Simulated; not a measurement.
Q: Po XIII, configuration [Xe] 4f14 5d3 6f1 (not the ground configuration). All-electron calculation, scalar-relativistic Kohn-Sham, BLYP, spin-polarised, spherical densities, finite nucleus; open shells are filled with parallel spins first (spin-orbit coupling, left out, can overturn this in heavy ions); Fermi nuclear charge, rms radius 5.5628 fm. Program: a radial shooting solver on a logarithmic mesh with Libxc functionals. Some entries of the table are withheld. Estimate them.

orbital,occ.,eigenvalue (eV),<r> (bohr),<r^2> (bohr^2)
1s up,1,-93450.20,0.01554,0.0003356
1s down,1,-93450.19,0.01554,0.0003356
2s up,1,-17057.35,0.06539,0.005074
2s down,1,-17056.83,0.06539,0.005074
2p up,3,-14590.87,0.05967,0.004357
2p down,3,-14590.43,0.05967,0.004357
3s up,1,-4311.156,0.1687,0.03257
3s down,1,-4310.885,0.1687,0.03257
3p up,3,-3608.555,0.1710,0.03393
3p down,3,-3608.261,0.1710,0.03393
3d up,5,-2912.592,0.1550,0.02812
3d down,5,-2912.159,0.1550,0.02812
4s up,1,-1173.957,0.3697,0.1542
4s down,1,-1173.411,0.3697,0.1542
4p up,3,-943.3207,0.3947,0.1769
4p down,3,-942.8028,0.3947,0.1768
4d up,5,-682.7683,0.4130,0.1965
4d down,5,-682.1578,0.4127,0.1962
4f up,7,-396.5089,0.4245,0.2134
4f down,7,-395.7569,0.4236,0.2122
5s up,1,-386.1952,0.7846,0.6860
5s down,1,-383.0011,0.7823,0.6825
5p up,3,-316.0781,0.8690,0.8434
5p down,3,-312.4312,0.8678,0.8422
5d up,3,-233.3638,0.9998,1.123
5d down,0,-229.6726,1.004,1.135
6f up,1,-91.9811,2.350,(1)

A: 
(1) 6f up <r^2> (bohr^2): 6.218

Time and hardware: the run behind this took 0.36 s of wall time on one thread (processor not recorded).
